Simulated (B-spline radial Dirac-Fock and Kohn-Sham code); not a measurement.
Diagram lines of Hs¹³⁺

System: Hs¹³⁺, [Rn] 5f9 (tabulated as the ground configuration, which this calculation does not bear out).

Method: multi-electron Dirac-Fock with separately optimised hole states, Breit and Lamb-shift corrections added in first order. Computed with an atomic code on a B-spline grid. A line energy is the difference of two single-hole energies; the list is a selection of electric-dipole transitions between resolved j subshells. Electron correlation is not included.

```csv
line,energy (keV),wavelength (Å)
Kβ2',171.226,0.072410
Kβ2'',170.630,0.072663
Kβ1,166.326,0.074543
Kβ3,164.221,0.075498
Kα1,148.037,0.083752
Kα2,139.321,0.088992
Lγ4,34.382,0.36061
Lγ6,33.479,0.37033
Lγ3,32.963,0.37613
Lγ2,32.367,0.38305
Lγ1,32.267,0.38424
Lγ5,31.074,0.39899
```
